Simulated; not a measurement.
The same molecule with X = O, S, Se. PBE0-D4/def2-TZVP geometries, multiplicity 1. Each molecule was computed in one conformer, which needn't be the lowest.

Scalar relativity is left out up to krypton.

```json
{"X": "O", "molecule": "`C=COCC`", "mean X–C bond length / Å": "1.379", "HOMO–LUMO gap (PBE/def2-TZVPP) / eV": "5.38", "HOMO energy (B3LYP/def2-TZVPP) / eV": "-6.46", "HOMO energy (PBE0/def2-TZVPP) / eV": "-6.68"}
{"X": "Se", "molecule": "`C=C[Se]CC`", "mean X–C bond length / Å": "1.916", "HOMO–LUMO gap (PBE/def2-TZVPP) / eV": "4.16", "HOMO energy (B3LYP/def2-TZVPP) / eV": "-5.82", "HOMO energy (PBE0/def2-TZVPP) / eV": "-6.02"}
```

(1) Give the row for X = S, `C=CSCC`. (Estimate.)

Answers

(1) The calculation gave: 
```
X  molecule  mean X–C bond length / Å  HOMO–LUMO gap (PBE/def2-TZVPP) / eV  HOMO energy (B3LYP/def2-TZVPP) / eV  HOMO energy (PBE0/def2-TZVPP) / eV
S  `C=CSCC`                     1.769                                 4.32                                -5.96                               -6.17
```

From O to Se the mean X–C bond length rises at each step, by 0.537 Å in all; the HOMO–LUMO gap (PBE/def2-TZVPP) falls at each step, by 1.22 eV in all; the HOMO energy (B3LYP/def2-TZVPP) rises at each step, by 0.64 eV in all; the HOMO energy (PBE0/def2-TZVPP) rises at each step, by 0.66 eV in all. Bonds lengthen as the atom grows down the group.

B3LYP here is the variant with VWN-RPA as its local correlation; programs differ in this.

Spin–orbit coupling is left out; it splits and shifts lone-pair levels of the heavy atoms by tenths of an eV.

Positive LUMOs are unbound, so they and the gaps depend on the basis.

Wall times of runs on species here (13 atoms): PBE0-D4/def2-TZVPP single point (3 runs), 1.7 to 6.5 s each on 2 to 4 threads, plus one NVIDIA H100 GPU for 2 of the runs; PBE0-D4/def2-TZVP relaxation (3 runs), 12 to 33 s each on 2 to 4 threads, plus one NVIDIA H100 GPU for 2 of the runs; PBE0-D4/def2-TZVP vibrational analysis, 2.7 min on 4 threads. They ran on AMD EPYC 7R13 or Arm Neoverse V1. The hosts and some GPUs were shared with other jobs. The program was a development build.
